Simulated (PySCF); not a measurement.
## Vibration and rotation of SbAt

UHF-CCSD(T) constants of SbAt, ³Σ⁻ (triplet), unpaired electrons π ↑↑ (basis Sb cc-pVDZ-PP with ECP28, At cc-pVDZ-PP with ECP60; scalar-relativistic core potentials; PySCF 2.14; masses 120.9038 and 209.9871 u):

```
ωe            : 168.4 cm⁻¹
ωexe          : 0.322 cm⁻¹
Be            : 0.027126 cm⁻¹
αe            : 6.72e-05 cm⁻¹
De to Sb + At : 1.57 eV
```

(1) What force constant and bond length do these constants imply?

(2) Estimate the centrifugal constant D from the Kratzer relation and find the Dunham coefficient a1.

Correlated steps freeze 8 core orbitals. Correlated levels converge slowly with the basis: in double zeta they bind strong bonds too weakly, by up to about 1 eV, and carry superposition errors of some tenths. These are scalar-relativistic numbers at best; spin–orbit coupling would shift them, the dissociation energy most. The state is the lowest determinant that a PBE0 search found; another state may lie lower at other levels.

Results:

(1) Reduced mass μred = 76.727 u; k = 5.8918×10⁻⁷·μred·ωe² (u, cm⁻¹, mdyn/Å) = 1.28 mdyn/Å; Re = √(16.8576/(μred·Be)) (u, cm⁻¹, Å) = 2.846 Å.

(2) D = 4Be³/ωe² = 2.82e-09 cm⁻¹; a1 = −1 − αeωe/(6Be²) = -3.56.
